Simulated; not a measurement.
Trial structure: C2H6Cl2Si (intended: SMILES C[Si@H](Cl)CCl), torsions set: Cl3-Si2-C4-Cl5 = 0 deg, H6-C1-Si2-Cl3 = 180 deg.

```xyz
11

C     -1.5764    -0.2130    -0.1980
Si     0.0021     0.6173     0.3516
Cl     0.2882     2.3679    -0.7618
C      1.4389    -0.5447     0.0815
Cl     2.6049     0.1962    -1.0381
H     -1.7300    -1.1407     0.3906
H     -1.5049    -0.4661    -1.2757
H     -2.4315     0.4746    -0.0350
H     -0.0962     0.9523     1.7799
H      1.9373    -0.7454     1.0520
H      1.0677    -1.4983    -0.3470
```
Charge 0, spin multiplicity 1.

Problem. Where does a relaxation with B3LYP (VWN5)/def2-TZVP, restricted as run take it?

Solution. After 20 energy evaluations the energy has fallen by 28.88 kJ/mol and the intended bonds are there. The end point (C1): minimum. The set torsions now read -70, -178°.

Final geometry:
```xyz
11

C     -1.5401    -0.1458    -0.4096
Si    -0.0614     0.5520     0.4784
Cl     0.2866     2.4991    -0.1422
C      1.5028    -0.4650     0.1922
Cl     1.8361    -0.7410    -1.5632
H     -1.7480    -1.1604    -0.0590
H     -1.3662    -0.1834    -1.4858
H     -2.4234     0.4673    -0.2222
H     -0.2750     0.5983     1.9443
H      2.3796     0.0270     0.6109
H      1.4091    -1.4479     0.6562
```

Another start of this set ends 4.80 kJ/mol lower at this level (same bonds; that end against this one: another conformation, Cl–C–Si–Cl torsions 177° against 70°; C1). On the way the run lingered on a plateau 14.81 kJ/mol above its end. Bonds are judged by distance (1.2 times the sum of covalent radii, 1.32 for bridging hydrogen, 1.5 where pieces are held stiffly; atoms across a flat four-ring of two O, N, S or halogen bridges, and doubly bridged s-block atoms, are not joined).
